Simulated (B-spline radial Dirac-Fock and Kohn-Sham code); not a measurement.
# How core holes in Rn⁷⁺ decay

System: Rn⁷⁺, configuration [Xe] 4f14 5d10 6s1.

Method: independent-particle radiative and Coulomb Auger rates from relativistic LDA hole-state orbitals, with Dirac-Fock energies. Computed with a radial B-spline solver.

Partial widths are in eV. Coster-Kronig decay leaves a hole in the same principal shell; its rates are the weakest part of the model, often 1.5 to 2.5 times too large and more for N holes. Holes without an open Auger channel, or with an unreliable SCF state, are not listed.

| hole | radiative | Auger | Coster-Kronig | total | fluorescence yield | lifetime (fs) |
| --- | --- | --- | --- | --- | --- | --- |
| K (1s) | 69.1 | 1.85 | 0 | 70.9 | 0.974 | 0.00928 |
| L1 (2s) | 1.73 | 2.14 | 11.2 | 15.1 | 0.115 | 0.0437 |
| L2 (2p1/2) | 3.01 | 3.03 | 0.804 | 6.85 | 0.440 | 0.0961 |
| L3 (2p3/2) | 2.60 | 4.24 | 0 | 6.84 | 0.380 | 0.0962 |
| M1 (3s) | 0.0736 | 1.44 | 16.7 | 18.2 | 0.00404 | 0.0361 |
| M2 (3p1/2) | 0.0832 | 1.54 | 11.9 | 13.6 | 0.00613 | 0.0485 |
| M3 (3p3/2) | 0.0909 | 2.05 | 7.47 | 9.61 | 0.00946 | 0.0685 |
| M4 (3d3/2) | 0.114 | 2.81 | 0.00189 | 2.92 | 0.0389 | 0.225 |
| M5 (3d5/2) | 0.106 | 2.98 | 0 | 3.08 | 0.0345 | 0.213 |
| N1 (4s) | 0.00338 | 0.297 | 8.42 | 8.72 | 0.000387 | 0.0754 |
| N2 (4p1/2) | 0.00487 | 0.311 | 12.1 | 12.4 | 0.000392 | 0.0529 |
| N3 (4p3/2) | 0.00336 | 0.348 | 6.12 | 6.47 | 0.000520 | 0.102 |
| N4 (4d3/2) | 0.00273 | 0.486 | 4.03 | 4.52 | 0.000603 | 0.146 |
| N5 (4d5/2) | 0.00222 | 0.552 | 4.33 | 4.89 | 0.000454 | 0.135 |
| N6 (4f5/2) | 5.25e-05 | 0.0701 | 0 | 0.0701 | 0.000749 | 9.39 |
| N7 (4f7/2) | 4.84e-05 | 0.0645 | 0 | 0.0645 | 0.000750 | 10.2 |
